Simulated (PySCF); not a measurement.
Method: core-valence-separated Tamm–Dancoff BHandHLYP/aug-pcX-1 (pcseg-1 on H) in PySCF, non-relativistic, gas phase, PBE0-D3(BJ)/def2-SVP geometry. Absolute energies from this functional tend to lie a few eV below measured edges; no shift was applied.

Main lines of an unknown, eV (oscillator strength): C K: 283.1 (0.018), 283.3 (0.060), 283.4 (0.085), 285.3 (0.016), 285.4 (0.039); N K: 399.7 (0.025), 402.4 (0.026), 403.0 (0.005). Listed: the first five lines at most of each edge with a tenth or more of its strongest line's intensity; roots within 0.03 eV on the same or equivalent atoms are summed. Only the lowest roots were sought, and the top ones are left out.

Question: Which candidate gives them?
A. `CN(C)/C=C/C=O`
B. `C=CC(=O)N(C)C`
C. `[H]/N=C/OCC(=C)C`
D. `C=C(CC)C(N)=O`

Answer: A. 

- `CN(C)/C=C/C=O`: C K: 283.1 (0.018), 283.3 (0.060), 283.4 (0.085), 285.3 (0.016), 285.4 (0.039); N K: 399.7 (0.025), 402.4 (0.026), 403.0 (0.005). First C line listed at 283.1 eV, hole on the alkene CH carbon; first N line listed at 399.7 eV, hole on the enamine nitrogen.
- `C=CC(=O)N(C)C`: C K: 281.9 (0.063), 282.5 (0.046), 284.7 (0.072), 286.0 (0.014), 286.1 (0.015); N K: 399.4 (0.021), 402.1 (0.013), 402.4 (0.009), 402.5 (0.003), 403.1 (0.006). First C line listed at 281.9 eV, hole on the terminal =CH2 carbon (1s→π*); first N line listed at 399.4 eV, hole on the amide nitrogen.
- `[H]/N=C/OCC(=C)C`: C K: 282.7 (0.057), 282.9 (0.065), 284.7 (0.079), 285.7 (0.009), 286.2 (0.028); N K: 396.8 (0.053), 399.4 (0.018). First C line listed at 282.7 eV, hole on the terminal =CH2 carbon (1s→π*); first N line listed at 396.8 eV, hole on the C=N nitrogen.
- `C=C(CC)C(N)=O`: C K: 282.2 (0.057), 282.5 (0.054), 284.6 (0.076), 285.3 (0.011), 285.8 (0.014); N K: 399.4 (0.015), 400.1 (0.011), 401.0 (0.035), 402.2 (0.012). First C line listed at 282.2 eV, hole on the terminal =CH2 carbon (1s→π*); first N line listed at 399.4 eV, hole on the amide nitrogen.

One conformer each; other structures than these candidates weren't tested.

Conformer computed: `[CH3:1][N:2]([CH3:3])/[CH:4]=[CH:5]/[CH:6]=[O:7]`: C1–N2–C4–C5 -2°, C4–C5–C6–O7 0°.

Cost: 4 timed runs behind this (inputs of 16 atoms) took 31 to 94 s of wall time each, on one thread of Arm Neoverse V1 or Intel Xeon Platinum 8581C (where recorded). Some hosts were shared, so the times are rough.
